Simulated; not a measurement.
The numbers below are computed, except where a source is named.
Correlation energies from several functionals, in hartree. Species: Al+ [Ne] 3s2; Kr29+ [He] 2s2 2p3; I5+ [Kr] 4d10 5s2. Code: a radial shooting solver on a logarithmic mesh with Libxc functionals. Model: non-relativistic Kohn-Sham, PBE, spin-polarised, spherical densities, point nucleus. Every spin shell is full or empty, so the densities are truly spherical. Functionals are evaluated on that one density, not self-consistently.

PW92: Al+ -0.93079; Kr29+ -0.77508; I5+ -4.8268
VWN5: Al+ -0.93519; Kr29+ -0.77791; I5+ -4.8479
PZ: Al+ -0.92838; Kr29+ -0.76159; I5+ -4.8264
Chachiyo: Al+ -0.91346; Kr29+ -0.75337; I5+ -4.7676
PBEsol: Al+ -0.50049; Kr29+ -0.27933; I5+ -3.0159
AM05: Al+ -0.83760; Kr29+ -0.69533; I5+ -4.5026
OP (B88): Al+ -0.46347; Kr29+ -0.28855; I5+ -2.4636
TPSS: Al+ -0.42738; Kr29+ -0.23137; I5+ -2.6689
SCAN: Al+ -0.42611; Kr29+ -0.23508; I5+ -2.6598
B95: Al+ -0.49518; Kr29+ -0.36459; I5+ -3.3052
Tao-Mo: Al+ -0.38282; Kr29+ -0.19940; I5+ -2.5810

Run times: 3 timed runs behind this took 0.09 to 0.23 s of wall time each, on one thread (processor not recorded).
